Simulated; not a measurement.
`CO[Si]F` + NH₃ → `CO[Si]N` + H–F  (ligand exchange at the Si–F bond)

Isolated molecules relaxed with PBE0-D4/def2-TZVP; ΔE leaves out vibrations. CBS: MP2 limit from def2 TZ/QZ plus the TZ coupled-cluster correction, frozen cores. This one scheme is used for every species. Functionals use def2-TZVPP. One conformer a species, not always the lowest.

```csv
level,ΔE (eV)
r2SCANh,0.85
BHLYP,0.93
CAM-B3LYP,0.94
MP2/def2-QZVPP,0.80
```

Task: What does CCSD(T)/CBS give? (Best estimate.)

Result: the program gave: +0.82 eV. The listed levels differ from it by 0.03, 0.11, 0.12, -0.02 eV.

Largest T1 diagnostic among the species: 0.014.

Leaving LDA and LC-ωPBE aside and taking each functional with its dispersion term where it has one, the values, not all of them listed here, spread over 0.14 eV, from revPBE-D4 to B97M-V. LDA lies −0.08 eV from PBE without D4. From BLYP to BHLYP (50 % exact exchange), in def2-TZVPP and without D4, ΔE moves by −0.04 eV.

CCSD(T)/CBS has its own doubt, a few kJ/mol and more with outer-core shells, so smaller differences from it don't rank the levels.

Wall times of runs on species here (2 to 9 atoms): revPBE-D4/def2-TZVPP single point (4 runs), 0.15 to 1.2 s each; PBE0-D4/def2-TZVP vibrational analysis (4 runs), 1.2 to 50 s each. They ran on 2 to 4 threads of AMD EPYC 7R13 or Arm Neoverse V2 (where recorded). Some hosts were shared, so the times are rough. The program was a development build.
